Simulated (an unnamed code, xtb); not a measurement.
One start relaxed at several levels (xtb for GFN2-xTB, else the unnamed code in def2-TZVP; the unnamed code runs unrestricted): C3H8N (intended: SMILES [CH2]N(C)C), flat 2D drawing taken as the geometry.

```xyz
12

C     -1.4621     0.2656     0.4029
N     -0.1135     0.0210     0.0310
C      0.6256    -1.0062     0.6755
C      0.4958     0.8034    -0.9855
H     -2.0189     1.0394    -0.0826
H     -1.9205    -0.3230     1.1676
H      1.1983    -1.8018     1.1748
H      1.4911    -0.7685     0.0618
H     -0.2427    -1.2447     1.2912
H      0.9630     1.4032    -1.7647
H      1.4227     0.2388    -0.8645
H     -0.4388     1.3728    -1.1076
```
Charge 0, spin multiplicity 2.

The start has about Cs symmetry, which a relaxation tends to keep; saddle points are then followed down their imaginary modes, and whether a run stops on one can hang on numerical noise. Bonds are judged by distance (1.2 times the sum of covalent radii, 1.32 for bridging hydrogen, 1.5 where pieces are held stiffly; atoms across a flat four-ring of two O, N, S or halogen bridges, and doubly bridged s-block atoms, are not joined).

The multiplicity alone is fixed; the levels may sit in different spatial states.

| level | first stationary point | lowering from it (kcal/mol) | final structure | point group | C–N bonds (Å) | C–H bonds (Å) | H–H bonds (Å) | lowest mode (cm⁻¹) | rough cost (core-s, shared machine) |
|---|---|---|---|---|---|---|---|---|---|
| GFN2-xTB | minimum of the loosely bound pieces | 0.0 | complex of C3H6N + H2 (closest contact C···H 2.2 Å) | Cs | 1.343 to 1.352 | 1.070 to 1.072 | 0.798 | 97 | - |
| PBE0-D3(BJ) | first-order saddle, 94i cm⁻¹ (smaller imaginary values count as noise) | 1.4 | ___ | ___ | ___ | ___ | ___ | 34 | 2000 |

**Question.** Estimate the withheld PBE0-D3(BJ) entries.

**Answer.** 
- PBE0-D3(BJ), final structure: complex of C3H6N + H2 (closest contact C···H 2.6 Å)
- PBE0-D3(BJ), point group: C1
- PBE0-D3(BJ), C–N bonds (Å): 1.337 to 1.373
- PBE0-D3(BJ), C–H bonds (Å): 1.075 to 1.078
- PBE0-D3(BJ), H–H bonds (Å): 0.752

Which piece holds the spin is not read from the run.
GFN2-xTB: Another start of this set ends 60.7 kcal/mol lower at this level (the intended structure, SMILES [CH2]N(C)C; Cs).
GFN2-xTB: The run left the plane of its flat start without a push: numerical noise or an electronic solution of lower symmetry broke it.
GFN2-xTB: Distances between the pieces and their soft modes are only loosely converged.
GFN2-xTB: This xTB method has no spin polarisation; the multiplicity only sets the occupations.
PBE0-D3(BJ): Another start of this set ends 68.8 kcal/mol lower at this level (the intended structure, SMILES [CH2]N(C)C; Cs).
PBE0-D3(BJ): At the first point: <S²> is 0.92 against 0.75 for a pure state.
PBE0-D3(BJ): At the end point: <S²> is 0.91 against 0.75 for a pure state.
PBE0-D3(BJ): At the end point: Distances between the pieces and their soft modes are only loosely converged.
